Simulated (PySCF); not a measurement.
Species: C₄H₈Si.
SMILES with atom numbers: `[CH:1]#[C:2][SiH2:3][CH2:4][CH3:5]` (hydrogens: H6 on C1; H7, H8 on Si3; H9, H10 on C4; H11, H12, H13 on C5)

The same species was optimised twice, with GFN2-xTB and with PBE0-D3(BJ)/def2-SVP (PySCF), and the same property calculations (PySCF, gas phase) were run on both structures.

| coordinate | GFN2-xTB | PBE0-D3(BJ)/def2-SVP | change |
| --- | --- | --- | --- |
| Si3–H8 (Å) | 1.469 | 1.495 | +0.026 |
| Si3–H7 (Å) | 1.468 | 1.494 | +0.026 |
| Si3–C4 (Å) | 1.905 | 1.882 | -0.023 |
| C1–H6 (Å) | 1.053 | 1.076 | +0.023 |
| C1≡C2 (Å) | 1.202 | 1.217 | +0.015 |
| C5–H12 (Å) | 1.088 | 1.102 | +0.014 |
| C5–H13 (Å) | 1.088 | 1.101 | +0.013 |
| C4–H9 (Å) | 1.092 | 1.104 | +0.012 |
| C4–H10 (Å) | 1.092 | 1.104 | +0.012 |
| C5–H11 (Å) | 1.089 | 1.101 | +0.012 |
| C2–Si3 (Å) | 1.852 | 1.841 | -0.011 |
| C4–C5 (Å) | 1.525 | 1.526 | +0.001 |
| Si3–C4–H9 (°) | 109.7 | 107.1 | -2.6 |
| H7–Si3–H8 (°) | 111.3 | 108.8 | -2.5 |
| Si3–C4–H10 (°) | 109.6 | 107.6 | -2.0 |
| C5–C4–H10 (°) | 109.1 | 110.9 | +1.8 |
| C5–C4–H9 (°) | 109.0 | 110.7 | +1.7 |
| C2–Si3–C4 (°) | 107.9 | 109.4 | +1.5 |
| Si3–C4–C5 (°) | 112.9 | 114.1 | +1.2 |
| H12–C5–H13 (°) | 108.1 | 107.3 | -0.8 |
| C2–Si3–C4–C5 (°) | 59 | 58 | -1 |

Rotational constants: A = 5969, B = 2475, C = 1907 MHz (GFN2-xTB) against A = 6027, B = 2448, C = 1894 MHz (PBE0-D3(BJ)/def2-SVP). Point groups within 0.08 Å: C1 and C1.

On the GFN2-xTB structure: isotropic polarisability (au) 72.4 [CAM-B3LYP/def2-SVPD]; HOMO (eV) -9.37 [CAM-B3LYP/def2-SVPD]; LUMO (eV) 0.97 [CAM-B3LYP/def2-SVPD]; dipole (D) 0.62 [CAM-B3LYP/def2-SVPD]; HOMO (eV) -8.03 [PBE0/pcSseg-1]; LUMO (eV) 0.10 [PBE0/pcSseg-1]; dipole (D) 0.63 [PBE0/pcSseg-1]; GIAO shielding of C1 (ppm) 82.3 [PBE0/pcSseg-1]; GIAO shielding of C2 (ppm) 100.3 [PBE0/pcSseg-1]; GIAO shielding of Si3 (ppm) 411.7 [PBE0/pcSseg-1]; GIAO shielding of C4 (ppm) 178.9 [PBE0/pcSseg-1]; GIAO shielding of C5 (ppm) 175.7 [PBE0/pcSseg-1].

Question: What do these properties become on the PBE0-D3(BJ)/def2-SVP structure?

Answer: 
```tsv
property	level	on GFN2-xTB	on PBE0-D3(BJ)/def2-SVP	change
isotropic polarisability (au)	CAM-B3LYP/def2-SVPD	72.4	73.8	+1.4
HOMO (eV)	CAM-B3LYP/def2-SVPD	-9.37	-9.35	+0.02
LUMO (eV)	CAM-B3LYP/def2-SVPD	0.97	0.91	-0.06
dipole (D)	CAM-B3LYP/def2-SVPD	0.62	0.78	+0.16
energy, GFN2-xTB geometry as zero (kcal/mol)	CAM-B3LYP/def2-SVPD	0.0	-1.0	-1.0
HOMO (eV)	PBE0/pcSseg-1	-8.03	-8.01	+0.02
LUMO (eV)	PBE0/pcSseg-1	0.10	0.03	-0.07
dipole (D)	PBE0/pcSseg-1	0.63	0.80	+0.17
energy, GFN2-xTB geometry as zero (kcal/mol)	PBE0/pcSseg-1	0.0	-0.8	-0.8
GIAO shielding of C1 (ppm)	PBE0/pcSseg-1	82.3	79.5	-2.8
GIAO shielding of C2 (ppm)	PBE0/pcSseg-1	100.3	99.0	-1.3
GIAO shielding of Si3 (ppm)	PBE0/pcSseg-1	411.7	411.5	-0.2
GIAO shielding of C4 (ppm)	PBE0/pcSseg-1	178.9	178.6	-0.3
GIAO shielding of C5 (ppm)	PBE0/pcSseg-1	175.7	174.3	-1.4
```

The heavy atoms differ by 0.018 Å rms after alignment. Among all bonds Si3–H7 and Si3–H8 change most and about equally (+0.026 Å). Changes are differences of the printed values. Neither structure is proved a minimum here.

Shape of the structure used: `[CH:1]#[C:2][SiH2:3][CH2:4][CH3:5]`: C2–Si3–C4–C5 58°.

Wall times with 13 atoms in the input: PBE0/pcSseg-1 NMR shielding (2 runs), 15 s each; PBE0-D3(BJ)/def2-SVP geometry optimisation, 29 s; TDDFT CAM-B3LYP/def2-SVPD (2 runs), 18 to 94 s each. They ran on one thread of Arm Neoverse V1 or Arm Neoverse V2. Each time covers all that its run computed. The hosts were shared with other jobs.
